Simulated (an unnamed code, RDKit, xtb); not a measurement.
Species: 2,2-difluoropropan-1-ol, C$_{3}$H$_{6}$F$_{2}$O, net charge 0, singlet state. SMILES: CC(CO)(F)F

Atoms: C1, C2, F3, F4, C5, O6, H7, H8, H9, H10, H11, H12. Bonds: C1-C2, C1-H7, C1-H8, C1-H9, C2-F3, C2-F4, C2-C5, C5-O6, C5-H10, C5-H11, O6-H12.

Optimised bond lengths (Å) and angles (degrees) at several levels: GFN-FF with xtb; MMFF94 with RDKit; UFF with RDKit; GFN2-xTB with xtb; B3LYP-D3(BJ)/def2-TZVP with the unnamed code.

```csv
coordinate,GFN-FF,MMFF94,UFF,GFN2-xTB,B3LYP-D3(BJ)/def2-TZVP
C1-C2,1.524,1.514,1.529,1.513,1.505
C1-H7,1.089,1.094,1.111,1.086,1.088
C1-H8,1.088,1.095,1.111,1.087,1.089
C2-F3,1.349,1.362,1.384,1.371,1.381
C2-F4,1.347,1.360,1.385,1.363,1.375
C2-C5,1.540,1.531,1.531,1.533,1.520
C5-O6,1.405,1.429,1.401,1.404,1.416
C5-H10,1.096,1.095,1.113,1.098,1.094
C2-C1-H7,109.7,111.5,110.6,108.6,109.5
C2-C1-H8,109.6,109.9,109.7,109.3,109.0
C2-C1-H9,110.6,111.1,110.4,109.4,109.9
H7-C1-H8,108.9,107.4,108.4,110.1,109.8
H7-C1-H9,109.1,109.3,109.2,109.8,109.2
```
